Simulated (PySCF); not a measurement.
ClTl, triplet, geometry from GFN2-xTB (such geometries of metal compounds can be far from the true shape) (a higher spin typed on purpose: for a closed-shell molecule this is an excited state) (core potentials on Tl).

PySCF was given this input:
```python
from pyscf import gto, scf, dft

mol = gto.Mole()
mol.atom = '''
    Tl   -0.000000   -0.000000   -0.529533
    Cl    0.000000    0.000000    2.523069
'''
mol.basis = 'def2-svp'
mol.ecp = {'Tl': 'def2-svp'}
mol.charge = 0
mol.spin = 2
mol.verbose = 5
mol.build()

mf = dft.UKS(mol)
mf.xc = 'blyp'
mf.kernel()
```

**Question.** Predict the <S^2> from BLYP/def2-SVP run with PySCF.

**Answer.** 2.002

**Question.** What is the computed dipole moment (BLYP/def2-SVP)?

**Answer.** 0.79 D

**Question.** Give the HOMO energy at the level BLYP/def2-SVP.

**Answer.** -2.62 eV

**Question.** Predict the Mulliken (on the basis functions themselves) charges in atom order from BLYP/def2-SVP.

**Answer.** Tl1 0.04, Cl2 -0.04

**Question.** Give the number of basis functions at the level BLYP/def2-SVP.

**Answer.** 44

**Question.** Estimate the total energy that BLYP/def2-SVP returns for this input.

**Answer.** -632.473105 Ha

These values belong to the state on which the SCF converged, which isn't shown to be the lowest.
